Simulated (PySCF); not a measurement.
Caution: the highest occupied level lies above zero, a sign of self-interaction error and of too few diffuse functions.

## H$_{2}$Al, SMILES `[AlH2-]` (charge -1, multiplicity 1)

Level of theory: B3LYP-D3(BJ)/def2-TZVPD in PySCF.

```yaml
HOMO: 0.71 eV
total_energy: -243.6296 Ha
cost: roughly 2.6 core-seconds
```

Bonds (Å): Al1–H2 1.697, Al1–H3 1.697. Angles (°): H2–Al1–H3 93.4.
Charge -1, spin multiplicity 1.
